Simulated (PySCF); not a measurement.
Ligand exchange on a metal centre used in film growth or etching (Hf NH2-N(CH3)2). All species are isolated molecules in the gas phase. One relaxed conformer stands for each flexible species; it need not be the lowest.

The HOMO–LUMO gap from two functionals at the same geometries (PBE-D3(BJ)/def2-SVP), both in PySCF: PBE-D3(BJ)/def2-TZVP and TPSSh-D3(BJ)/def2-TZVP. 

| species | PBE-D3(BJ)/def2-TZVP (eV) | TPSSh-D3(BJ)/def2-TZVP (eV) |
|---|---|---|
| 0 of 4 NH2 replaced by N(CH3)2 | 4.70 | 5.79 |
| 2 of 4 NH2 replaced by N(CH3)2 | 4.16 | 5.23 |
| 3 of 4 NH2 replaced by N(CH3)2 ([Hf(NH2)(N(CH3)2)3]) | 4.13 | 5.21 |
| 4 of 4 NH2 replaced by N(CH3)2 ([Hf(N(CH3)2)4]) | 4.01 | 5.09 |

Over these rows, drawn at random from the members with no instability flagged (it was tested for open shells, ions and some series alone), PBE minus TPSSh-D3(BJ): mean -1.08 eV, from -1.09 eV to -1.07 eV.
